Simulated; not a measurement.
Consider the ligand exchange at the Si–S bond: `C#C[SiH2]S[SiH3]` + NH₃ → `C#C[SiH2]N` + `[SiH3]S`.

Gas-phase electronic energies from the program, PBE0-D4/def2-TZVP geometries. CCSD(T)/CBS is the MP2 limit (def2-TZVPP, def2-QZVPP) plus CCSD(T) − MP2 in def2-TZVPP, frozen cores. This one scheme is used for every species. DFT in def2-TZVPP. B3LYP here is the variant with VWN-RPA as its local correlation; programs differ in this. One conformer a species, not always the lowest.

`C#C[SiH2]S[SiH3]`:

```xyz
11

C    -1.766    0.256    1.772
C    -1.297    0.658    0.736
Si   -0.548    1.219   -0.827
S     1.559    0.898   -0.814
Si    1.534   -1.167   -0.244
H    -2.183   -0.095    2.689
H    -1.190    0.473   -1.935
H    -0.751    2.676   -0.992
H     1.419   -1.320    1.226
H     2.822   -1.738   -0.707
H     0.399   -1.860   -0.905
```

NH₃:

Z-matrix (Å, degrees):
```
N
H 1 1.013
H 1 1.013 2 107.1
H 1 1.013 2 107.1 3 -114.5
```

`C#C[SiH2]N`:

```xyz
9

C     0.434   -0.153    2.377
C     0.223    0.172    1.234
Si   -0.099    0.644   -0.511
N    -0.285   -0.663   -1.602
H     0.621   -0.437    3.387
H     1.057    1.457   -0.958
H    -1.353    1.434   -0.519
H    -1.114   -1.235   -1.555
H     0.517   -1.219   -1.853
```

`[SiH3]S`:

```xyz
6

Si   -0.250   -0.152   -0.440
S     0.224   -0.133    1.644
H    -0.752    1.168   -0.899
H    -1.314   -1.174   -0.578
H     0.926   -0.529   -1.264
H     1.166    0.819    1.536
```

(1) Is it downhill or uphill in electronic energy at CCSD(T)/CBS, and by how much? (Estimate.)

(2) What do these levels give: PBE0-D4, B3LYP-D4, PBE0, SCS-MP2/def2-TZVPP, HF/def2-QZVPP, SCS-MP2/def2-QZVPP? (Best estimate.)

Largest T1 diagnostic among the species: 0.012.

## Answers

(1) The program gave: Uphill: ΔE = +0.18 eV.

(2) Computed: PBE0-D4 0.23, B3LYP-D4 0.15, PBE0 0.15, SCS-MP2/def2-TZVPP 0.14, HF/def2-QZVPP -0.05, SCS-MP2/def2-QZVPP 0.15 eV.

The D4 term adds +0.12 eV with B3LYP and +0.07 eV with PBE0; it sums over pairs of atoms, weighted by their polarisabilities, and B3LYP, whose exchange is more repulsive, gets the larger term. In def2-TZVPP, CCSD(T) changes the Hartree–Fock value by +0.19 eV (the triples alone add +0.04 eV) and MP2 changes it by +0.25 eV.

Wall-clock times of runs on species here (4 to 11 atoms): PBE0-D4/def2-TZVPP single point (4 runs), 0.46 to 3.7 s each on 2 to 4 threads; B3LYP-D4/def2-TZVPP single point (4 runs), 0.83 to 7 s each on 2 to 4 threads; CCSD(T)/def2-QZVPP single point, 10 s on 2 threads; PBE0-D4/def2-TZVP relaxation (4 runs), 2.4 to 37 s each on 2 to 4 threads; PBE0-D4/def2-TZVP vibrational analysis (3 runs), 7.5 s to 2.8 min each on 2 threads; CCSD(T)/def2-TZVPP single point (4 runs), 1.6 s to 1.9 min each on 2 to 4 threads. They ran on various AMD EPYC, Arm Neoverse and Intel Xeon processors (where recorded). Some hosts were shared, so the times are rough. The program was a development build.
